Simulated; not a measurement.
A set of 12 reactions (group exchange), with CCSD(T)/CBS values in kJ/mol:

```json
{"reaction": "`C[CH](O)[GaH2]` + `N[SiH2]S` → `N[SiH](S)[GaH2]` + `CCO`", "ΔE": "-46.0"}
{"reaction": "`CB(C)[SiH3]` + `C[SiH3]` → `CB(C)C[SiH3]` + SiH₄", "ΔE": "-41.6"}
{"reaction": "`OC([SiH3])BF` + `NCN[SiH3]` → `NC([SiH3])N[SiH3]` + `OCBF`", "ΔE": "17.8"}
{"reaction": "`[F][Ge]([F])([Cl])[Cl]` + `C#N` → `N#[C][Ge]([F])([Cl])[Cl]` + H–F", "ΔE": "54.3"}
{"reaction": "`N[SiH2]CCF` + `CC=O` → `CC(=O)[SiH2]N` + `CCF`", "ΔE": "9.0"}
{"reaction": "`BN(C)C=C` + `BOC` → `BOB` + `C=CN(C)C`", "ΔE": "18.6"}
{"reaction": "`FCN[SiH2]Cl` + `Cl[SiH2]Cl` → `Cl[SiH2][SiH](Cl)Cl` + `NCF`", "ΔE": "58.4"}
{"reaction": "`BOC(=C)[SiH3]` + `C=C(N)OC` → `BOC(=C)N` + `C=C([SiH3])OC`", "ΔE": "7.7"}
{"reaction": "`C=C/C(F)=C\\F` + `CC=S` → `C=CC(C)=S` + `F/C=C/F`", "ΔE": "7.1"}
{"reaction": "`[CH3][GaH][CH2]O` + `C/C(Cl)=C\\Cl` → `[CH3][GaH][Cl]` + `C/C(Cl)=C/CO`", "ΔE": "-206.3"}
{"reaction": "`CB(N)[SiH3]` + `COC(N)O` → `NC(O)O[SiH3]` + `CB(C)N`", "ΔE": "-189.4"}
{"reaction": "`C#C[SiH2]S[SiH3]` + `NC(F)[SiH3]` → `NC(F)([SiH3])[SiH3]` + `C#C[SiH2]S`", "ΔE": "85.0"}
```

Calculated with an electronic-structure code (gas phase, PBE0-D4/def2-TZVP geometries, no zero-point term in ΔE). CCSD(T)/CBS is the MP2 limit (def2-TZVPP, def2-QZVPP) plus CCSD(T) − MP2 in def2-TZVPP, frozen cores. This one scheme is used for every species. Double bonds are as drawn, so ΔE can hold a change between cis and trans. Functionals use def2-TZVPP. For Ga, Ge outer-core shells are correlated without core-valence functions, which leaves a few kJ/mol of doubt a bond. Scalar relativity is left out up to krypton. One conformer a species, not always the lowest. Close contacts that the SMILES don't draw, and that count in the energies: Ga···O 2.32 Å in `C[CH](O)[GaH2]`; Ga···S 2.70 Å in `N[SiH](S)[GaH2]`.

(1) Give the mean, mean absolute and largest difference (level minus CCSD(T)/CBS, kJ/mol) for: PBE-D4, PBE0-D4, ωB97X-V, ωB97M-V, r2SCAN, HF/def2-TZVPP, MP2/def2-TZVPP, CCSD/def2-TZVPP, CCSD(T)/def2-TZVPP, HF/def2-QZVPP, MP2/def2-QZVPP, SCS-MP2/def2-QZVPP, HF/CBS(def2), CCSD/CBS(def2). (Best estimate.)

The largest T1 diagnostic in the set is 0.017, for `C=CC(C)=S` (customary mark 0.02).

CCSD(T)/CBS is a level of theory with its own doubt, and the functionals carry their triple-zeta basis error, so these figures describe this set and don't rank the functionals.

Results:

(1) The calculation gave: 
```csv
level,mean,mean absolute,largest
PBE-D4,0.4,8.9,23.3
PBE0-D4,-0.5,4.8,-15.7
ωB97X-V,1.2,2.6,10.3
ωB97M-V,0.5,1.9,7.7
r2SCAN,1.0,4.3,12.4
HF/def2-TZVPP,1.0,10.8,-32.1
MP2/def2-TZVPP,-0.8,4.2,-8.9
CCSD/def2-TZVPP,0.7,2.2,-5.7
CCSD(T)/def2-TZVPP,0.4,1.5,3.4
HF/def2-QZVPP,1.3,11.4,-31.7
MP2/def2-QZVPP,-0.9,4.2,-11.3
SCS-MP2/def2-QZVPP,0.4,3.9,9.0
HF/CBS(def2),1.3,11.4,-31.7
CCSD/CBS(def2),0.3,1.9,-3.7
```

Wall-clock times of runs on species here (2 to 16 atoms): PBE-D4/def2-TZVPP single point (48 runs), 0.2 to 14 s each on 2 to 4 threads, plus one NVIDIA H100 GPU for 2 of the runs; B97M-V/def2-TZVPP single point (32 runs), 0.45 to 17 s each on 2 to 4 threads; CCSD(T)/def2-QZVPP single point (5 runs), 0.75 to 71 s each on 2 to 4 threads, plus one NVIDIA H100 GPU for one of the runs; wB97M-V/def2-TZVPP single point (48 runs), 0.55 to 21 s each on 2 to 4 threads, plus one NVIDIA H100 GPU for 2 of the runs; PBE0-D4/def2-TZVP relaxation (48 runs), 0.76 s to 4.6 min each on 2 to 4 threads, plus one NVIDIA H100 GPU for 4 of the runs; CCSD(T)/def2-TZVPP single point (48 runs), 0.25 s to 19 min each on 2 to 4 threads, plus one NVIDIA H100 GPU for 5 of the runs. They ran on various AMD EPYC, Arm Neoverse and Intel Xeon processors (where recorded). Some hosts and some GPUs were shared, so the times are rough. The program was a development build.
